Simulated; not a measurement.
The numbers below are computed, except where a source is named.
Species: Lr2+. Configuration: [Rn] 5f14 7s1. Level of theory: scalar-relativistic Kohn-Sham, SOGGA, spin-polarised, spherical densities, point nucleus; open shells are filled with parallel spins first (spin-orbit coupling, left out, can overturn this in heavy ions) (a radial shooting solver on a logarithmic mesh with Libxc functionals).

Radial electron density D(r) = 4 pi r^2 rho(r):

r (bohr)   D(r) (e/bohr)  spin D(r)
0.0009066          37.78    0.00120
0.001064           45.09    0.00141
0.001239           53.05    0.00164
0.001453           62.54    0.00190
0.001706           73.14    0.00217
0.001986           84.13    0.00244
0.00233            96.46    0.00270
0.002713           108.6    0.00292
0.003183           121.2    0.00308
0.003706           132.5    0.00314
0.004349           142.7    0.00307
0.005104           150.5    0.00282
0.005942           154.7    0.00240
0.006973           155.4    0.00177
0.008117           152.5    0.00105
0.009526           146.5   0.000272
0.01109            139.7  -0.000313
0.01301            134.3  -0.000535
0.01527            133.9  -0.000129
0.01778            140.7   0.000941
0.02086            155.9    0.00265
0.02429            175.7    0.00437
0.0285             196.3    0.00551
0.03318            208.4    0.00524
0.03894            207.6    0.00336
0.04569            193.4   0.000821
0.0532             175.7  -0.000288
0.06243            166.0    0.00167
0.07267            173.3    0.00596
0.08528            193.0    0.00916
0.09928            206.0    0.00674
0.1165             196.7   -0.00109
0.1367             166.4   -0.00629
0.1592             140.3   -0.00160
0.1868             136.5    0.00875
0.2175             150.1    0.00998
0.2552             154.7  -0.000598
0.2971             132.9   -0.00288
0.3486             94.05     0.0182
0.4091             65.30     0.0382
0.4763             57.13     0.0206
0.5589             57.71    -0.0214
0.6507             54.34    -0.0243
0.7635             44.49     0.0316
0.8889             33.90     0.0808
1.043              24.92     0.0617
1.224              18.05   -0.00437
1.425              12.55    -0.0176
1.672              7.720     0.0890
1.947              4.359      0.273
2.285              2.203      0.442
2.66               1.146      0.493
3.121             0.6019      0.418
3.663             0.3091      0.269
4.264             0.1442      0.137
5.004            0.05159     0.0508
5.825            0.01449     0.0144
6.836           0.002601    0.00260
7.958          0.0003369   0.000337

D(r) has 5 maxima, at r = 0.00659, 0.0357, 0.102, 0.243, 0.559 bohr, and minima at 0.0143, 0.0629, 0.177, 0.488 bohr, inside which lie 1.81, 10.63, 30.37, 63.26 electrons.

The calculation behind this took 0.43 s on one thread (processor not recorded).
